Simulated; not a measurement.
`C[Se][InH][F]` + H₂ → `C[SeH]` + `[F][InH2]`  (hydrogenolysis of the Se–In bond)

Calculated with an electronic-structure code (gas phase, PBE0-D4/def2-TZVP geometries, no zero-point term in ΔE). CCSD(T)/CBS adds triple-zeta CCSD(T) − MP2 to the extrapolated MP2 energy (def2 sets, frozen cores). This one scheme is used for every species. DFT in def2-TZVPP. def2 core potentials past Kr. For In, Se outer-core shells are correlated without core-valence functions, which leaves a few kJ/mol of doubt a bond. Scalar relativity is left out up to krypton. Each species was taken in one conformer, which may not be the lowest.

```json
{"level": "CAM-B3LYP", "ΔE (kJ/mol)": "76.7"}
{"level": "LC-ωPBE", "ΔE (kJ/mol)": "76.1"}
```

(1) What does CCSD(T)/CBS give? (Estimate.)

Largest T1 diagnostic among the species: 0.016.

## Answers

(1) Computed: +98.7 kJ/mol. The listed levels differ from it by -22.0, -22.6 kJ/mol.

From r2SCAN to r2SCAN0 (25 % exact exchange), in def2-TZVPP and without D4, ΔE moves by −3.4 kJ/mol. At CCSD(T), def2-SVP lies −14.5 kJ/mol from the extrapolated value and def2-TZVPP −9.9 kJ/mol.

CCSD(T)/CBS has its own doubt, a few kJ/mol and more with outer-core shells, so smaller differences from it don't rank the levels.

Wall times of runs on species here (2 to 8 atoms): CCSD(T)/def2-SVP single point (4 runs), 0.1 to 9 s each; PBE0-D4/def2-TZVP vibrational analysis (4 runs), 0.15 s to 2.2 min each. They ran on 2 to 4 threads of Arm Neoverse V1 (where recorded). Some hosts were shared with other jobs. The program was a development build.
